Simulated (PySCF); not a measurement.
C₃H₅As.
Numbering: `[CH:1]#[C:2][CH2:3][AsH2:4]` (hydrogens: H5 on C1; H6, H7 on C3; H8, H9 on As4)

The calculation used PySCF 2.14.0, PBE0-D3(BJ)/def2-SVP geometry optimisation, gas phase.

List the bond lengths and angles at this level.

```json
{"bond": "C1≡C2", "length (Å)": "1.212", "order": "triple"}
{"bond": "C2–C3", "length (Å)": "1.445", "order": "single"}
{"bond": "C3–As4", "length (Å)": "1.997", "order": "single"}
{"bond": "C1–H5", "length (Å)": "1.074", "order": "single"}
{"bond": "C3–H6, C3–H7", "length (Å)": "1.102", "order": "single"}
{"bond": "As4–H8, As4–H9", "length (Å)": "1.524", "order": "single"}
```

Bonds in one row agree within 0.01 Å and their mean is given. Orders are formal, as drawn. A selection of angles:
```json
{"angle": "C2–C1–H5", "degrees": "179.5"}
{"angle": "C1–C2–C3", "degrees": "178.9"}
{"angle": "C2–C3–As4", "degrees": "115.2"}
{"angle": "C2–C3–H6", "degrees": "111.0"}
{"angle": "As4–C3–H6", "degrees": "106.2"}
{"angle": "H6–C3–H7", "degrees": "106.8"}
{"angle": "C3–As4–H8", "degrees": "94.7"}
{"angle": "H8–As4–H9", "degrees": "92.1"}
```

As4 (arsenic bonded to C and 2 H) is pyramidal (angles 94.7°, 94.7° and 92.1°, sum 281.4°, 0.89 Å off the plane of its three neighbours). The 2 C–C bonds span 1.212 Å (C1≡C2, drawn triple) to 1.445 Å (C2–C3, drawn single), a spread of 0.233 Å. The 4 heavy atoms lie in one plane (0.000 Å rms).

Point group: Cs (tolerance 0.08 Å). Not checked by PBE0-D3(BJ)/def2-SVP frequencies. One conformer, not necessarily the lowest (C2–C3–As4–H -46° and 47°).

Cost: the PBE0-D3(BJ)/def2-SVP geometry optimisation behind this (9 atoms in its input) needed 29 s of wall time on one thread of Intel Xeon Platinum 8488C, with a peak memory of 0.41 GiB. The host was shared with other jobs, which can slow a run.
